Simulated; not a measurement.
The numbers below are computed, except where a source is named.
The xenon ion Xe22+, configuration [Ar] 3d10 4s2 4p1 4d1 (not the ground configuration). Level of theory: scalar-relativistic Kohn-Sham, exchange-only LDA, spin-polarised, spherical densities, point nucleus; open shells are filled with parallel spins first (spin-orbit coupling, left out, can overturn this in heavy ions) (a radial shooting solver on a logarithmic mesh with Libxc functionals).

Normalised radial functions P(r) = r R(r), r in bohr:

```
   r/bohr * 3p down, o 4p down, + 4d up (the largest magnitude, 2.01, reaches the edge; | marks zero, & curves that meet)
 0.003179                             &
 0.004074                             &
 0.005221                             &*
 0.006637                             +&
 0.008505                             +o*
   0.0109                             +o*
  0.01397                             + o *
   0.0179                             +  o *
  0.02275                             +   o  *
  0.02916                             |+   o    *
  0.03736                             |+     o    *
  0.04788                             | +     o      *
  0.06086                             |  +    o       *
  0.07799                             |    + o      *
  0.09995                             |  o    &
   0.1281                           & |         +
   0.1641                *    o       |          +
   0.2086      *          o           |          +
   0.2674  *                o         |     +
   0.3426     *                     +o|
   0.4391             *    +          |         o
   0.5626           +          *      |                 o
   0.7153           +              *  |                  o
   0.9166                +           *|           o
    1.175                       +     *    o
    1.505                           + *o
    1.929                             &
```

3p down: eigenvalue -1533.1 eV, 1 radial node at r = 0.123 bohr, <r> = 0.300 bohr, 90 % of the charge inside 0.449 bohr. 4p down (empty): eigenvalue -669.00 eV, 2 radial nodes at r = 0.117, 0.354 bohr, <r> = 0.659 bohr, 90 % of the charge inside 0.941 bohr. 4d up: eigenvalue -582.97 eV, 1 radial node at r = 0.328 bohr, <r> = 0.675 bohr, 90 % of the charge inside 0.982 bohr.

Run time: the run behind this took 0.18 s (wall time) on one thread (processor not recorded).
